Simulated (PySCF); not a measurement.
Work out the structure from these simulated measurements.

Formula: C2H8N2OSi2.

* UV, first state: lowest singlet excitation: 5.60 eV (221 nm, f = 0.002) [TDDFT B3LYP/def2-SVPD]
* 13C NMR: chemical shifts (computed TMS as zero) by class: 124.5 (1 C), 52.4 (1 C) ppm [GIAO PBE0/pcSseg-1]
* Triplet: lowest triplet excitation (Tamm–Dancoff): 5.35 eV [TDA B3LYP/def2-SVPD]
* Dipole: 4.68 D [B3LYP/def2-SVPD]
* Polarisability: 88.8 au [B3LYP/def2-SVPD]
* NMR, other nuclei: isotropic shieldings of nuclei other than C and H, by class: -95 (1 N), 259 (1 N), 335 (1 O), 373 (1 Si), 415 (1 Si) ppm [GIAO PBE0/pcSseg-1]
* Rotational structure: rotational constants A, B, C: 5.437, 0.663, 0.602 GHz [GFN2-xTB]

The electronic properties come from PySCF, for the isolated species, density fitting. Levels stand in brackets. Geometry: GFN2-xTB, one conformer, isolated molecule. NMR classes are plain means over equivalent atoms (diastereotopic ones count apart unless rotation or inversion swaps them), as if these changed places fast.

Question: What is the compound? Reason from the data.

Answer: Numbering: `[CH3:1][O:2][SiH2:3][NH:4][SiH2:5][C:6]#[N:7]`. Its formula, C2H8N2OSi2, gives 2 degrees of unsaturation: 0 rings and 2 π bonds in the structure found. 2 carbons fall into 2 classes; from least to most shielded: cyano carbon [C6] (124.5 ppm), methoxy carbon [C1] (52.4 ppm). The other shieldings belong to: -95 ppm, cyano nitrogen [N7]; 259 ppm, nitrogen bridging silicon atoms [N4]; 335 ppm, silyl ether oxygen [O2]; 373 ppm, oxygen-bound silicon [Si3]; 415 ppm, SiH2 silicon [Si5]. S1 is mainly HOMO→LUMO (weight 0.98); the largest Löwdin shares of the orbital it empties are 0.56 on the nitrogen bridging silicon atoms, 0.11 on the oxygen-bound silicon, 0.10 on the SiH2 silicon and 0.05 on an Si–H hydrogen, of the orbital it fills 0.25 on the SiH2 silicon, 0.15 on the cyano carbon, 0.15 on the cyano nitrogen and 0.10 on the oxygen-bound silicon. By its constants the optimised geometry is an asymmetric top. Structure: `N#C[SiH2]N[SiH2]OC`. The assignments are read from this structure; whether some other isomer fits the data as well wasn't checked.

The values belong to the conformer `[CH3:1][O:2][SiH2:3][NH:4][SiH2:5][C:6]#[N:7]`: C1–O2–Si3–N4 180°, O2–Si3–N4–Si5 -179°, Si3–N4–Si5–C6 180°.

Wall-clock times with 15 atoms in the input: PBE0/pcSseg-1 NMR shielding, 21 s; TDDFT B3LYP/def2-SVPD, 33 s. They ran on one thread (processor not recorded). This isn't a like-for-like benchmark.
